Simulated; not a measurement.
All-electron atom: Hs V in [Rn] 5f14 6d4 (the NIST ground configuration). All-electron calculation, Dirac Kohn-Sham, BLYP, spin-unpolarised, spherical densities, finite nucleus; open shells fill j = l - 1/2 first; Fermi nuclear charge, rms radius 5.97 fm (estimated from 0.836 A^(1/3) + 0.57 fm). Program: a radial shooting solver on a logarithmic mesh with Libxc functionals.

Spin-orbit splittings of the eigenvalues, e(l+1/2) - e(l-1/2), with zeta = 2 splitting/(2l+1) and mean radii in bohr:

\begin{tabular}{lrrrrr}
shell & occ. & splitting (eV) & zeta (eV) & <r> j=l-1/2 & <r> j=l+1/2 \\ \hline
2p & 6 & 8834 & 5889 & 0.03386 & 0.04654 \\
3p & 6 & 2118 & 1412 & 0.1056 & 0.1282 \\
3d & 10 & 378.4 & 151.3 & 0.1095 & 0.1158 \\
4p & 6 & 594.2 & 396.1 & 0.2404 & 0.2822 \\
4d & 10 & 99.62 & 39.85 & 0.2741 & 0.2855 \\
4f & 14 & 28.84 & 8.241 & 0.2655 & 0.2708 \\
5p & 6 & 164.8 & 109.9 & 0.4979 & 0.5823 \\
5d & 10 & 23.79 & 9.516 & 0.6224 & 0.6489 \\
5f & 14 & 4.506 & 1.287 & 0.7914 & 0.8116 \\
6p & 6 & 31.01 & 20.67 & 1.108 & 1.341 \\
6d & 4 & 2.591 & 1.036 & 1.728 & 1.818 \\
\end{tabular}

The run behind this took 0.19 s of wall time on one thread (processor not recorded).
